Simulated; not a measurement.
Input (r2SCAN/def2-TZVPD):

Input:
```yaml
crystal:
  periodic: [false, false, false]
  atoms:
    - {symbol: Au, position_ang: [-0.33838645, -0.10202601, -0.06364871]}
    - {symbol: Cl, position_ang: [0.78957388, 1.70476974, -1.11847560]}
    - {symbol: O, position_ang: [0.98467404, -1.85619309, 2.04511321]}
    - {symbol: C, position_ang: [0.90539685, -1.01191440, 1.28023788]}
basis:
  gaussian:
    orbitals: def2-TZVPD
hamiltonian:
  xc: {name: r2SCAN}
magnetization: {spin_polarized: true, initial_magnetization: 2}
output: {forces: true}
```

Output:

```
Functional definition: r2SCAN
integrals: 0.09 GiB planned
1006 factors; their error is unknown
mean field: 0.77 GiB planned
mean field evaluation 1: about -19293.6550 eV, gradient 3.8e1 eV
mean field evaluation 2: about -19224.7214 eV, gradient 1.2e2 eV
mean field evaluation 4: about -19297.4461 eV, gradient 2.3e1 eV
mean field evaluation 8: about -19299.7500 eV, gradient 3.7e-1 eV
mean field evaluation 16: about -19299.7436 eV, gradient 1.9e-3 eV
mean field evaluation 32: about -19297.5795 eV, gradient 1.3e1 eV
mean field -19299.74357885 eV, -709.2524946867 hartree, gradient 5.6e-5 eV, S^2 2.013761; 6 other end points of the search recorded, 0 dependent functions left out
the calculation of the forces begins
reference -19299.74360731 eV, -709.2524957324 hartree; 26, 24 occupied and 140, 142 virtual orbitals, 1006 factors
Total energy: -19299.74360731 eV, -709.2524957324 hartree
Atom 0 at    -0.338386    -0.102026    -0.063649 Å, force     0.552993     0.024921     0.226516 eV/Å
Atom 1 at     0.789574     1.704770    -1.118476 Å, force    -0.172394    -0.269050     0.155088 eV/Å
Atom 2 at     0.984674    -1.856193     2.045113 Å, force     0.064027    -0.244745     0.240138 eV/Å
Atom 3 at     0.905397    -1.011914     1.280238 Å, force    -0.444626     0.488875    -0.621742 eV/Å
Dipole moment:    -0.067919    -0.268125     0.201151 e Å
```

The spin state was set to a triplet; other spins were not relaxed. This bent triplet is an excited state of AuCl(CO), whose ground state is a linear closed-shell singlet.
